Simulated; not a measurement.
Reactions of `[Cl][Ge]([Cl])([Br])[Br]`.

Program: an electronic-structure code. Geometries: PBE0-D4/def2-TZVP. ΔE: electronic, gas phase. CCSD(T)/CBS is the MP2 limit (def2-TZVPP, def2-QZVPP) plus CCSD(T) − MP2 in def2-TZVPP, frozen cores. This one scheme is used for every species, atoms too. For atomizations the MP2-based limit and the directly extrapolated one differ by several kJ/mol either way, and by 10 to 25 for some Ge, Se and Sn compounds, so smaller differences from it don't rank the levels. Functionals use def2-TZVPP. No spin–orbit coupling; open shells (•) take unrestricted orbitals. Spin–orbit coupling would lower the free atoms: a little for Cl; clearly for Br, Ge. Elements past krypton have def2 core potentials. For Br, Ge, Hf outer-core shells are correlated without core-valence functions, so the limit isn't a true one: a few kJ/mol of doubt a bond, and 10 to 20 or more in all where bonds break to atoms. Scalar relativity is left out up to krypton.

```
                                                                                                       reaction  ωB97M-V (eV)  PBE0-D4 (eV)
                                                              `[Cl][Ge]([Cl])([Br])[Br]` → `[Br][Ge][Br]` + Cl₂          3.54          3.61
`[Cl][Ge]([Cl])([Br])[Br]` + `[F][Hf]([Cl])([Cl])[Cl]` → `[Cl][Ge]([Cl])([Cl])[Br]` + `[F][Hf]([Cl])([Cl])[Br]`          0.09          0.10
                                       `[Cl][Ge]([Cl])([Br])[Br]` + `CBCl` → `[Cl][GeH]([Cl])[Br]` + `CB(Cl)Br`         -0.08         -0.09
                                                              `[Cl][Ge]([Cl])([Br])[Br]` → Br₂ + `[Cl][Ge][Cl]`          2.87          2.99
                                            `[Cl][Ge]([Cl])([Br])[Br]` + HCl → `[Cl][Ge]([Cl])([Cl])[Br]` + HBr          0.07          0.09
                                                               `[Cl][Ge]([Cl])([Br])[Br]` → 2 Br• + 2 Cl• + Ge•         13.41         13.68
                                                  `[Cl][Ge]([Cl])([Br])[Br]` + H₂ → `[Cl][GeH]([Cl])[Br]` + HBr          0.52          0.54
                                                           `[Cl][Ge]([Cl])([Br])[Br]` → `ClBr` + `[Cl][Ge][Br]`          3.20          3.30
```

Problem. Give the CCSD(T)/CBS values in the same order. (An estimate is asked.)

Solution. The program gave: 3.57, 0.08, -0.11, 2.93, 0.09, 13.68, 0.53, 3.24 eV.

Largest T1 diagnostic: 0.014, for `[F][Hf]([Cl])([Cl])[Cl]`.

Wall times of runs on species here (2 to 7 atoms): PBE0-D4/def2-TZVPP single point (16 runs), 0.05 to 7 s each on 2 to 4 threads; B97M-V/def2-TZVPP single point (16 runs), 0.15 to 13 s each on 2 to 4 threads; CCSD(T)/def2-TZVPP single point (16 runs), 0.1 s to 5.7 min each on 2 to 4 threads, plus one NVIDIA H100 GPU for one of the runs; CCSD(T)/def2-QZVPP single point (8 runs), 0.15 to 16 s each on 2 to 4 threads, plus one NVIDIA H100 GPU for 2 of the runs; MP2/def2-QZVPP single point (8 runs), 7.5 to 32 s each on 2 to 4 threads; PBE0-D4/def2-TZVP vibrational analysis (16 runs), 0.15 s to 3.5 min each on 2 to 4 threads. They ran on various AMD EPYC, Arm Neoverse and Intel Xeon processors (where recorded). Some hosts and some GPUs were shared, so the times are rough. The program was a development build.
